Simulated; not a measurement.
# Reading a saddle point

A first-order saddle point of CH₅BOS, closed shell, PBE0-D4/def2-TZVP, with one imaginary mode of 1250i cm⁻¹:

```
9
angstrom
B -1.0571 -0.7282 0.5040
O -0.3809 0.3051 -0.3210
C 1.0272 0.2842 -0.5844
S -1.9596 0.1925 1.6489
H -0.8995 0.9832 0.4788
H -0.8422 -1.8683 0.2429
H 1.2747 -0.6720 -1.0443
H 1.5852 0.4057 0.3463
H 1.2520 1.0977 -1.2712
```

Computed with an electronic-structure code (basis: def2-TZVPP and def2-QZVPP); correlated methods freeze the cores. Extrapolation: Hartree–Fock as exp(−7.88 √X), correlation as X^−2.97.

Q: Which contacts change along the imaginary mode, and what lies on either side? (A judgement: the text doesn't fix the answer.)

A: The calculation gives: The step is CH₅BOS ([CH3][O][BH][SH]) → CH₄O ([CH3][OH]) + BHS ([BH][S]) (still joined by a long B–O bond), with the molecules in contact on both sides. Shortening one way: O2–H5; lengthening the same way: B1–O2, S4–H5.
| pair | one side (Å) | saddle (Å) | other side (Å) |
| --- | --- | --- | --- |
| O2–H5 | 2.65 | 1.17 | 0.98 |
| B1–O2 | 1.34 | 1.49 | 1.58 |
| S4–H5 | 1.34 | 1.77 | 2.47 |

Q: Which side is lower, and how far does the saddle lie above each? (Judge from chemistry; the value comes from the calculation.)

A: By the calculation: The side with B1–O2, S4–H5 short is lower by 149.1 kJ/mol; the saddle lies 181.7 kJ/mol above it and 32.5 kJ/mol above the other (CCSD(T) at an estimated basis limit (MP2 extrapolated from triple and quadruple zeta, plus CCSD(T) − MP2 in triple zeta); electronic energies).

T1 diagnostic: at most 0.017.

Labels in which every atom is bracketed show which atoms are joined, not bond orders.

For scale, one of the runs: CCSD(T)/def2-TZVPP, 205 basis functions, launched by `dft run in.yaml --threads 4 --pin off --events-out ev --progress --plain --max-ram 9574MiB`. Time: 53 s of wall clock on 4 CPU threads of an Arm Neoverse V1; the host was shared. Peak host memory: 2.7 GiB.
